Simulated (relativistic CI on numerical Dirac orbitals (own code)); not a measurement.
## One change at a time: Lr LXXXVII

Base calculation: Dirac-Coulomb-Breit CI, separate exchange-only KLI orbitals for each configuration, a model potential for QED, unscaled Slater integrals.

CI space (outside the closed core [Ne]): 3s²3p⁵, 3s²3p⁴3d, 3s3p⁶, 3s3p⁵3d, 3s3p⁴3d², 3p⁶3d, 3s²3p³3d4p, 3s²3p⁴4s, 3s²3p⁴4p, 3s3p⁴3d4s, 3p⁶4s, 3s²3p⁴4d, 3s²3p³3d4s, 3s²3p²3d²4s, 3s3p³3d²4s, 3s²3p²3d4s², 3s²3p²3d4s4p, 3s²3p²3d4s4d. Double excitations out of closed p, d and f shells are left out; levels of such configurations are missing from the list, as are those of other unlisted configurations, and high levels can miss mixing partners.

Variants: (1) QED terms removed; (2) one mean potential for all configurations. Shifts of the energy above 3s²3p⁵ ²P°3/2, in eV, for the lowest level and the first level of each name with at least 55 % of one term (blank where a level changes its place among those of its configuration and J or its character, or is not in the variant):

```tsv
Level	Base	Δ(1)	Δ(2)
3s²3p⁵ ²P°3/2	0.00	0.00	0.00
3s²3p⁴3d ⁴F9/2	726.48	+3.58	-0.68
3s²3p⁴3d ²P1/2	742.22	+3.60	-0.68
3s²3p⁴3d ²D5/2	772.92	+3.59	-0.68
3s²3p⁵ ²P°1/2	1844.97	+0.23	+0.01
3s²3p⁴3d ⁴D1/2	2189.50	+6.54	-0.53
3s²3p⁴3d ²G7/2	2210.74	+4.52	-0.67
3s3p⁵3d ⁴P°1/2	2536.22	+18.89	-0.40
3s²3p⁴3d ²G9/2	2574.78	+3.78	-0.67
3s3p⁵3d ²P°1/2	2613.13	+18.86	-0.38
3s3p⁵3d ²F°5/2	2614.41	+18.89	-0.38
3s3p⁵3d ²D°3/2	2620.40	+18.89	-0.38
3s3p⁵3d ⁴F°9/2	2902.74	+18.16	-0.42
3s3p⁵3d ⁴D°7/2	2933.39	+18.16	-0.42
```

At this charge energies of transitions that change n are usually good to better than 1 %, and those within a shell (Δn = 0) to a few per cent.

Ionisation energy from the two ground configurations alone: base 12890.4 eV; QED terms removed 12894 eV. The NIST ASD value (theoretical) is 12890 eV.

LS names give the leading component of a level, which can be under half, so a name can repeat, a term be missing and a line seem to break the LS rules.

Time and hardware: 3 timed runs behind this needed 1.1 to 2.4 s of wall time each, on one thread of Intel Xeon Platinum 8375C (Ice Lake). The hosts were shared with other jobs, which can slow a run.
